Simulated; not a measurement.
Reactions of C₂H₆F₂Si (`C[SiH2]C(F)F`).

Calculated with an electronic-structure code (gas phase, PBE0-D4/def2-TZVP geometries, no zero-point term in ΔE). CCSD(T)/CBS is the MP2 limit (def2-TZVPP, def2-QZVPP) plus CCSD(T) − MP2 in def2-TZVPP, frozen cores. This one scheme is used for every species. Double bonds are as drawn, so ΔE can hold a change between cis and trans. Functionals use def2-TZVPP. def2 core potentials past Kr. For Br, Se, Te outer-core shells are correlated without core-valence functions, which leaves a few kJ/mol of doubt a bond. Scalar relativity is left out up to krypton. One conformer a species, not always the lowest.

```
                                                         reaction  PBE-D4 (eV)  CCSD(T)/CBS(def2) (eV)
     `C[SiH2]C(F)F` + `[SiH3][TeH]` → `C[SiH2][Te][SiH3]` + `FCF`        -1.00                   -1.05
                    `C[SiH2]C(F)F` + `C=N` → `C[SiH2]C=N` + `FCF`        -0.18                   -0.20
                      `C[SiH2]C(F)F` + NH₃ → `C[SiH2]C(N)F` + H–F        -0.25                   -0.30
               `C[SiH2]C(F)F` + `C[SeH]` → `C[SiH2][Se]C` + `FCF`        -0.94                   -1.00
                `C[SiH2]C(F)F` + `CC=S` → `C[SiH2]C(C)=S` + `FCF`        -0.29                   -0.33
                     `C[SiH2]C(F)F` + HBr → `C[SiH2]C(F)Br` + H–F        -0.15                   -0.23
          `C[SiH2]C(F)F` + `N[SiH2]F` → `C[SiH2]N[SiH2]F` + `FCF`        -0.79                   -0.92
`C[SiH2]C(F)F` + `CC(F)CF` → `C[C@H](F)[C@H](F)C(F)F` + `C[SiH3]`        -0.01                   -0.08
    `C[SiH2]C(F)F` + `O=C/C=C\O` → `CC(=O)/C=C\O` + `FC(F)[SiH3]`         0.17                    0.16
```

Largest T1 diagnostic: 0.018, for `O=C/C=C\O`.

Wall times of runs on species here (2 to 14 atoms): PBE-D4/def2-TZVPP single point (23 runs), 0.2 to 16 s each on 2 to 4 threads, plus one NVIDIA H100 GPU for one of the runs; PBE0-D4/def2-TZVP vibrational analysis (19 runs), 1.2 s to 3.4 min each on 2 to 4 threads, plus one NVIDIA H100 GPU for one of the runs. They ran on various AMD EPYC, Arm Neoverse and Intel Xeon processors (where recorded). Some hosts and some GPUs were shared with other jobs. The program was a development build.
